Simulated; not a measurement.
`C=C(N)[SiH3]` + CH₃NH₂ → `C=C([SiH3])NC` + NH₃  (substitution at a C–N bond)

Gas-phase electronic energies from the program, PBE0-D4/def2-TZVP geometries. CCSD(T)/CBS adds triple-zeta CCSD(T) − MP2 to the extrapolated MP2 energy (def2 sets, frozen cores). This one scheme is used for every species. DFT in def2-TZVPP. B3LYP here is the variant with VWN-RPA as its local correlation; programs differ in this. Each species was taken in one conformer, which may not be the lowest.

`C=C(N)[SiH3]`:

Z-matrix (Å, degrees):
```
Si
C 1 1.873
H 1 1.491 2 109.5
H 1 1.487 2 111.1 3 118.3
H 1 1.483 2 109.2 3 -120.2
N 2 1.386 1 116.8 3 -53.8
C 2 1.339 1 119.2 3 130.9
H 6 1.007 2 116.5 1 34.0
H 6 1.009 2 115.9 1 169.6
H 7 1.081 2 120.9 1 -0.8
H 7 1.088 2 122.0 1 178.2
```

CH₃NH₂:

Cartesian coordinates in Å:
```
C -0.442 0.337 -0.119
N 0.465 -0.762 0.165
H 0.016 1.337 -0.125
H -1.246 0.343 0.620
H -0.907 0.179 -1.095
H 0.900 -0.641 1.070
H 1.214 -0.792 -0.516
```

`C=C([SiH3])NC`:

Cartesian coordinates in Å:
```
C -0.351 1.849 -0.735
C -0.052 0.604 -0.333
Si 1.434 0.393 0.796
N -0.737 -0.514 -0.765
C -0.816 -1.700 0.050
H -1.197 2.054 -1.387
H 0.259 2.693 -0.442
H 2.415 -0.571 0.224
H 2.071 1.722 0.955
H 1.036 -0.123 2.134
H -1.587 -0.304 -1.269
H -1.255 -2.511 -0.533
H -1.407 -1.572 0.967
H 0.188 -2.022 0.339
```

NH₃:

Cartesian coordinates in Å:
```
N -0.197 -0.177 -0.095
H -0.389 0.124 0.852
H 0.721 -0.604 -0.091
H -0.134 0.657 -0.666
```

```csv
level,ΔE (kcal/mol),difference from CCSD(T)/CBS
PBE-D4,-3.1,-0.1
r2SCAN-D4,-3.0,0.0
PBE0-D4,-2.9,0.1
B3LYP-D4,-2.8,0.2
ωB97X-V,-2.5,0.5
ωB97M-V,-2.7,0.3
B2PLYP,-2.1,0.9
PBE,-2.1,0.9
r2SCAN,-2.7,0.3
PBE0,-1.9,1.1
B3LYP,-1.2,1.8
HF/def2-TZVPP,0.0,3.0
MP2/def2-TZVPP,-3.6,-0.6
SCS-MP2/def2-TZVPP,-2.8,0.2
CCSD/def2-TZVPP,-2.5,0.5
CCSD(T)/def2-TZVPP,-3.0,0.0
HF/def2-QZVPP,0.0,3.0
MP2/def2-QZVPP,-3.6,-0.6
SCS-MP2/def2-QZVPP,-2.7,0.3
HF/CBS(def2),0.0,3.0
MP2/CBS(def2),-3.6,-0.6
CCSD/CBS(def2),-2.4,0.6
CCSD(T)/CBS,-3.0,0
```

Largest T1 diagnostic among the species: 0.012.

In def2-TZVPP, CCSD(T) changes the Hartree–Fock value by −3.0 kcal/mol (the triples alone add −0.6 kcal/mol) and MP2 changes it by −3.5 kcal/mol. The D4 term adds −1.7 kcal/mol with B3LYP and −1.0 kcal/mol with PBE0; it sums over pairs of atoms, weighted by their polarisabilities, and B3LYP, whose exchange is more repulsive, gets the larger term.

CCSD(T)/CBS has its own doubt, a few kJ/mol and more with outer-core shells, so smaller differences from it don't rank the levels.

Wall times of runs on species here (4 to 14 atoms): PBE-D4/def2-TZVPP single point (4 runs), 1.1 to 3.1 s each on 2 to 4 threads; r2SCAN-D4/def2-TZVPP single point (4 runs), 1.4 to 6 s each on 2 to 4 threads; B97M-V/def2-TZVPP single point (3 runs), 1.2 to 8.5 s each on 2 threads; CCSD(T)/def2-QZVPP single point, 10 s on 2 threads; MP2/def2-QZVPP single point (3 runs), 4.9 to 37 s each on 2 to 4 threads; CCSD(T)/def2-TZVPP single point (4 runs), 1.6 s to 4.8 min each on 2 to 4 threads. They ran on various AMD EPYC and Arm Neoverse processors (where recorded). Some hosts were shared with other jobs. The program was a development build.
